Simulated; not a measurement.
Input (HSE06/def2-TZVPD):

Input:
```yaml
crystal:
  periodic: [false, false, false]
  atoms:
    - {symbol: C, position_ang: [-1.09455218, -0.09114862, -0.01737528]}
    - {symbol: Si, position_ang: [0.61143944, -0.03857235, 0.00849089]}
    - {symbol: H, position_ang: [-1.66910789, 0.83060455, -0.01332855]}
    - {symbol: H, position_ang: [-1.66876893, -1.00704325, -0.03827929]}
    - {symbol: H, position_ang: [1.34503774, 1.26334325, 0.03698700]}
basis:
  gaussian:
    orbitals: def2-TZVPD
hamiltonian:
  xc: {name: HSE06}
magnetization: {spin_polarized: true, initial_magnetization: 1}
output: {forces: true}
```

Output:

```
Functional definition: HSE06
integrals: 0.03 GiB planned
623 factors; their error is unknown
integrals: 0.06 GiB planned
95 factors; integrals over basis functions are off by at most 1.8e-6 eV
mean field: 0.37 GiB planned
mean field evaluation 1: about -8945.8431 eV, gradient 4.4e1 eV
mean field evaluation 2: about -8908.5406 eV, gradient 7.5e1 eV
mean field evaluation 4: about -8955.9364 eV, gradient 4.4e0 eV
mean field evaluation 8: about -8956.0816 eV, gradient 1.3e-1 eV
mean field evaluation 16: about -8956.0828 eV, gradient 2.5e-3 eV
mean field -8956.08279839 eV, -329.1299721898 hartree, gradient 3.6e-5 eV, S^2 0.778781; 2 other end points of the search recorded, 0 dependent functions left out
the calculation of the forces begins
reference -8956.08283436 eV, -329.1299735118 hartree; 12, 11 occupied and 95, 96 virtual orbitals, 623 factors
Total energy: -8956.08283436 eV, -329.1299735118 hartree
Atom 0 at    -1.094552    -0.091149    -0.017375 Å, force     0.110253     0.008325     0.001739 eV/Å
Atom 1 at     0.611439    -0.038572     0.008491 Å, force    -0.090331    -0.017173    -0.001565 eV/Å
Atom 2 at    -1.669108     0.830605    -0.013329 Å, force    -0.021019     0.049698     0.000365 eV/Å
Atom 3 at    -1.668769    -1.007043    -0.038279 Å, force    -0.025313    -0.063818    -0.001240 eV/Å
Atom 4 at     1.345038     1.263343     0.036987 Å, force     0.026410     0.022969     0.000701 eV/Å
Dipole moment:     0.133612     0.019431     0.002234 e Å
```
